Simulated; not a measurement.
All-electron atom: neutral terbium in [Kr] 4d10 4f9 5s2 5p5.5 6s2 5d0.5 (fractional occupations, a model configuration).

All-electron calculation, scalar-relativistic Kohn-Sham, TASK exchange with Perdew-Wang LDA correlation, spin-polarised, spherical densities, finite nucleus; open shells are filled with parallel spins first (spin-orbit coupling, left out, can overturn this in heavy ions); meta-GGA in the generalised Kohn-Sham scheme; Fermi nuclear charge, rms radius 5.06 fm. Program: a radial shooting solver on a logarithmic mesh with Libxc functionals.

Energy parts (eV):
part                      energy
total                 -318564.93
kinetic                342792.52
electron-nucleus      -778499.10
Hartree                124059.64
exchange-correlation    -6917.99

Orbitals (lengths in bohr, moments of r in powers of bohr; r(max) is where P^2 peaks):
| orbital | occ. | eigenvalue (eV) | <r> | r(max) | <r^4> |
|---|---|---|---|---|---|
| 1s up | 1 | -51934.27 | 0.02152 | 0.01365 | 1.067e-06 |
| 1s down | 1 | -51934.22 | 0.02152 | 0.01365 | 1.067e-06 |
| 2s up | 1 | -8639.034 | 0.09157 | 0.07753 | 0.0001689 |
| 2s down | 1 | -8638.969 | 0.09157 | 0.07753 | 0.0001689 |
| 2p up | 3 | -7675.846 | 0.08094 | 0.06280 | 0.0001267 |
| 2p down | 3 | -7675.768 | 0.08094 | 0.06280 | 0.0001267 |
| 3s up | 1 | -1927.404 | 0.2396 | 0.2199 | 0.006506 |
| 3s down | 1 | -1924.591 | 0.2394 | 0.2198 | 0.006482 |
| 3p up | 3 | -1629.263 | 0.2383 | 0.2158 | 0.006834 |
| 3p down | 3 | -1626.420 | 0.2380 | 0.2157 | 0.006803 |
| 3d up | 5 | -1239.293 | 0.2168 | 0.1765 | 0.005438 |
| 3d down | 5 | -1237.071 | 0.2164 | 0.1764 | 0.005401 |
| 4s up | 1 | -390.0170 | 0.5431 | 0.5056 | 0.1619 |
| 4s down | 1 | -384.0910 | 0.5433 | 0.5056 | 0.1622 |
| 4p up | 3 | -291.2409 | 0.5752 | 0.5278 | 0.2133 |
| 4p down | 3 | -285.2787 | 0.5754 | 0.5277 | 0.2138 |
| 4d up | 5 | -154.8375 | 0.6254 | 0.5477 | 0.3395 |
| 4d down | 5 | -148.6605 | 0.6261 | 0.5476 | 0.3431 |
| 4f up | 7 | -6.6196 | 0.8638 | 0.5554 | 3.227 |
| 4f down | 2 | -0.5753 | 0.9393 | 0.5579 | 10.22 |
| 5s up | 1 | -53.8898 | 1.320 | 1.180 | 5.769 |
| 5s down | 1 | -49.9388 | 1.343 | 1.195 | 6.206 |
| 5p up | 3 | -29.5356 | 1.540 | 1.336 | 11.64 |
| 5p down | 2.5 | -26.2923 | 1.573 | 1.358 | 12.81 |
| 5d up | 0.5 | -1.9233 | 2.839 | 1.863 | 236.7 |
| 6s up | 1 | -4.6186 | 4.060 | 3.526 | 531.0 |
| 6s down | 1 | -3.8038 | 4.435 | 3.794 | 757.7 |

The highest occupied level is 4f down at -0.575 eV. Summed over all electrons, <r^2> = 83.23 bohr^2, which gives a Langevin (diamagnetic) susceptibility term of -65.9 x 10^-6 cm^3/mol. Spin moment in Bohr magnetons: 6.

Empty levels of this run are not shown, since the potential may be unsettled where no density lies.

The run behind this took 0.74 s of wall time on one thread (processor not recorded).
